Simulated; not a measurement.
All-electron atom: the radium ion Ra49+ in [Kr] 4d3 (the NIST ground configuration).

All-electron calculation, scalar-relativistic Kohn-Sham, BLYP, spin-polarised, spherical densities, finite nucleus; open shells are filled with parallel spins first (spin-orbit coupling, left out, can overturn this in heavy ions); Fermi nuclear charge, rms radius 5.7211 fm. Program: a radial shooting solver on a logarithmic mesh with Libxc functionals.

Energy parts (Ry):
total: -46512.4369
kinetic: 54229.9271
electron-nucleus: -109427.9311
Hartree: 9358.8369
exchange-correlation: -673.2698

Orbitals (lengths in bohr, moments of r in powers of bohr; <r^-3> diverges for s and p1/2; r(max) is where P^2 peaks):
orbital  occ.  eigenvalue (Ry)  <1/r>    r(max)  <r^-3>
1s up       1        -7836.384  113.5  0.008785       -
1s down     1        -7836.377  113.5  0.008785       -
2s up       1        -1589.669  26.73   0.05165       -
2s down     1        -1589.347  26.74   0.05165       -
2p up       3        -1369.016  22.84   0.04363   39450
2p down     3        -1368.743  22.84   0.04362   39460
3s up       1        -525.9827  10.01    0.1451       -
3s down     1        -525.8152  10.01    0.1451       -
3p up       3        -463.5815  8.903    0.1465    9684
3p down     3        -463.3948  8.906    0.1465    9687
3d up       5        -407.2096  8.299    0.1192    1121
3d down     5        -406.9344  8.299    0.1193    1121
4s up       1        -242.2782  4.787    0.3098       -
4s down     1        -241.4416  4.787    0.3097       -
4p up       3        -219.3787  4.363    0.3234    3199
4p down     3        -218.5534  4.360    0.3233    3195
4d up       3        -197.0449  4.072    0.3175   363.6
4d down     0        -196.2191  4.071    0.3174   363.6

The highest occupied level is 4d up at -2680.9 eV. The electron density at the nucleus is 4.853e+06 e/bohr^3 (large components only). For comparison, the ionisation energy in NIST's Atomic Spectra Database is 2731 eV (theoretical). In exact Kohn-Sham theory the highest level is minus the ionisation energy, but local and semilocal functionals leave it too shallow, through self-interaction and a potential that decays too fast; potentials with the right tail come closer.

The run behind this took 0.2 s of wall time on one thread (processor not recorded).
